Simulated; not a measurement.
Reactions of `O[SiH](O)[SiH](Cl)Cl`.

Isolated molecules relaxed with PBE0-D4/def2-TZVP; ΔE leaves out vibrations. CCSD(T)/CBS adds triple-zeta CCSD(T) − MP2 to the extrapolated MP2 energy (def2 sets, frozen cores). This one scheme is used for every species. DFT in def2-TZVPP. B3LYP here is the variant with VWN-RPA as its local correlation; programs differ in this. For Br, Ge outer-core shells are correlated without core-valence functions, which leaves a few kJ/mol of doubt a bond. Scalar relativity is left out up to krypton. Each species was taken in one conformer, which may not be the lowest.

| reaction | B3LYP-D4 (kcal/mol) | ωB97X-V (kcal/mol) | PBE0-D4 (kcal/mol) | PBE-D4 (kcal/mol) |
| --- | --- | --- | --- | --- |
| `O[SiH](O)[SiH](Cl)Cl` + HBr → `O[SiH](O)Br` + `Cl[SiH2]Cl` | -26.0 | -27.3 | -25.7 | -23.7 |
| `O[SiH](O)[SiH](Cl)Cl` + `C=C1C=C1Cl` → `O[SiH](Cl)[SiH](Cl)Cl` + `C=C1C=C1O` | -2.0 | -2.7 | -4.0 | -3.7 |
| `O[SiH](O)[SiH](Cl)Cl` + H–F → `O[SiH](O)F` + `Cl[SiH2]Cl` | -40.2 | -41.3 | -37.1 | -34.8 |
| `O[SiH](O)[SiH](Cl)Cl` + `C[SiH2]N(C)[SiH3]` → `C[SiH2][SiH](Cl)Cl` + `CN([SiH3])[SiH](O)O` | -7.0 | -7.5 | -7.8 | -7.3 |
| `O[SiH](O)[SiH](Cl)Cl` + H₂O → `O[SiH](Cl)Cl` + `O[SiH2]O` | -27.3 | -28.4 | -24.8 | -22.9 |
| `O[SiH](O)[SiH](Cl)Cl` + `COC[SiH2]O` → `CO[SiH](Cl)Cl` + `O[SiH2]C[SiH](O)O` | -57.7 | -58.2 | -56.3 | -53.1 |
| `O[SiH](O)[SiH](Cl)Cl` + `C=C[SiH3]` → `O[SiH](O)/C=C/[SiH3]` + `Cl[SiH2]Cl` | -1.7 | -2.5 | -0.8 | 0.4 |
| `O[SiH](O)[SiH](Cl)Cl` + `N[SiH3]` → `[SiH3]N[SiH](Cl)Cl` + `O[SiH2]O` | -19.6 | -20.2 | -17.7 | -15.6 |
| `O[SiH](O)[SiH](Cl)Cl` + `[F][Ge][Cl]` → `O[SiH](F)[SiH](Cl)Cl` + `[OH][Ge][Cl]` | -4.2 | -4.2 | -4.4 | -4.2 |
| `O[SiH](O)[SiH](Cl)Cl` + `OBCl` → `O[SiH](O)[SiH2]Cl` + `OB(Cl)Cl` | 7.9 | 7.2 | 7.0 | 7.1 |

Problem. Give the CCSD(T)/CBS values in the same order. (Best estimate.)

Solution. The program gave: -28.3, -0.8, -41.2, -7.9, -28.1, -60.6, -3.3, -21.4, -5.2, 7.7 kcal/mol.

Largest T1 diagnostic: 0.014, for `[OH][Ge][Cl]`.

Wall times of runs on species here (2 to 16 atoms): PBE0-D4/def2-TZVPP single point (28 runs), 0.15 to 29 s each on 2 to 4 threads, plus one NVIDIA H100 GPU for 6 of the runs; PBE0-D4/def2-TZVP vibrational analysis (20 runs), 0.8 s to 2.9 min each on 2 to 4 threads, plus one NVIDIA H100 GPU for one of the runs. They ran on various AMD EPYC and Arm Neoverse processors (where recorded). Some hosts and some GPUs were shared, so the times are rough. The program was a development build.
